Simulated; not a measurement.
All-electron atom: Mc in [Rn] 5f14 6d10 7s2 7p3 (a chosen configuration; the ground configuration is not known). All-electron calculation, scalar-relativistic Kohn-Sham, PBE, spin-polarised, spherical densities, finite nucleus; open shells are filled with parallel spins first (spin-orbit coupling, left out, can overturn this in heavy ions); Fermi nuclear charge, rms radius 6.1 fm (estimated from 0.836 A^(1/3) + 0.57 fm). Program: a radial shooting solver on a logarithmic mesh with Libxc functionals.

Local quantities along the radius. ELF = 1/(1 + alpha^2) is the electron localisation function; alpha = (tau - tau_W)/tau_unif compares the Pauli kinetic energy density with that of the uniform gas (summed over spins); s = |grad rho|/(2 (3 pi^2)^(1/3) rho^(4/3)) is the reduced gradient; r v_xc is r times the local exchange-correlation potential of spin up (hartree bohr); -r V(r) is the screened charge that the Kohn-Sham potential of spin up presents (atomic units). tau is taken from the large components.

r (bohr)     ELF    alpha       s   r v_xc  -r V(r)
0.0005125  1.000  0.01011   1.286  -0.1744    114.6
0.0006014  1.000  0.01137   1.195  -0.1850    114.5
0.0007058  1.000  0.01289   1.113  -0.1968    114.4
0.0008282  1.000  0.01475   1.040  -0.2099    114.2
0.0009719  1.000  0.01705  0.9764  -0.2245    114.1
0.001141   1.000  0.01994  0.9214  -0.2409    113.9
0.001338   0.999  0.02364  0.8749  -0.2589    113.7
0.001583   0.999  0.02871  0.8348  -0.2795    113.5
0.001858   0.999  0.03517  0.8049  -0.3007    113.2
0.00218    0.998  0.04394  0.7828  -0.3232    112.9
0.002559   0.997  0.05612  0.7684  -0.3466    112.6
0.003003   0.995  0.07349  0.7617  -0.3703    112.2
0.003524   0.990  0.09896  0.7624  -0.3939    111.7
0.004135   0.981   0.1373  0.7701  -0.4166    111.1
0.004853   0.963   0.1966  0.7835  -0.4375    110.5
0.005695   0.923   0.2896  0.7993  -0.4560    109.8
0.006683   0.841   0.4355  0.8109  -0.4716    109.0
0.007842   0.699   0.6556  0.8062  -0.4844    108.0
0.009203   0.525   0.9516  0.7669  -0.4951    107.0
0.0108     0.388    1.257  0.6763  -0.5051    105.8
0.01267    0.333    1.415  0.5404  -0.5215    104.4
0.01487    0.366    1.315  0.4018  -0.5599    102.9
0.01745    0.477    1.047  0.3116  -0.6262    101.2
0.02065    0.625   0.7753  0.2875  -0.7095    99.20
0.02423    0.725   0.6163  0.3161  -0.7836    97.05
0.02843    0.758   0.5652  0.3730  -0.8409    94.66
0.03337    0.717   0.6289  0.4380  -0.8746    92.01
0.03916    0.587   0.8393  0.4812  -0.8836    89.09
0.04595    0.418    1.179  0.4521  -0.8790    85.89
0.05392    0.347    1.371  0.3289  -0.8964    82.41
0.06328    0.430    1.150  0.2113  -0.9893    78.68
0.07426    0.595   0.8244  0.1996   -1.123    74.70
0.08714    0.690   0.6699  0.2715   -1.221    70.45
0.1023     0.651   0.7316  0.3683   -1.249    65.95
0.12       0.476    1.049  0.4135   -1.213    61.25
0.1408     0.343    1.384  0.3108   -1.184    56.39
0.1653     0.433    1.145  0.1728   -1.300    51.50
0.1939     0.628   0.7697  0.1901   -1.466    46.60
0.2276     0.700   0.6541  0.3124   -1.539    41.73
0.2692     0.590   0.8340  0.4652   -1.464    36.77
0.3159     0.353    1.354  0.4913   -1.312    32.21
0.3708     0.320    1.459  0.2840   -1.281    27.88
0.4351     0.538   0.9274  0.1939   -1.450    23.83
0.5106     0.650   0.7334  0.2825   -1.549    19.97
0.5992     0.595   0.8255  0.3992   -1.525    16.42
0.7031     0.479    1.042  0.4667   -1.434    13.30
0.8251     0.433    1.144  0.4579   -1.364    10.63
0.9683     0.491    1.018  0.4402   -1.343    8.408
1.136      0.557   0.8911  0.4762   -1.321    6.548
1.333      0.560   0.8863  0.5532   -1.267    5.021
1.565      0.519   0.9633  0.6456   -1.195    3.814
1.836      0.477    1.048  0.7427   -1.127    2.900
2.155      0.465    1.073  0.8399   -1.073    2.233
2.529      0.499    1.002  0.9352   -1.030    1.754
2.968      0.566   0.8751   1.051  -0.9823    1.407
3.511      0.616   0.7893   1.260  -0.8997    1.121
4.12       0.597   0.8222   1.618  -0.7689   0.8756
4.835      0.491    1.018   2.208  -0.6269   0.6721
5.673      0.311    1.488   3.182  -0.5334   0.5498
6.658      0.133    2.548   4.916  -0.4800   0.4849
7.813      0.036    5.179   8.297  -0.4009   0.4021
9.169      0.006    12.80   15.42  -0.2804   0.2806
10.76      0.001    39.40   31.69  -0.1652   0.1653

On this mesh the ELF has minima near r = 0.013, 0.054, 0.14, 0.37, 0.83, 2.2 bohr, which separate the shells, and maxima near 0.028 (0.76), 0.087 (0.69), 0.23 (0.70), 0.51 (0.65), 1.3 (0.56), 3.5 (0.62).

The run behind this took 0.53 s (wall time) on one thread (processor not recorded).
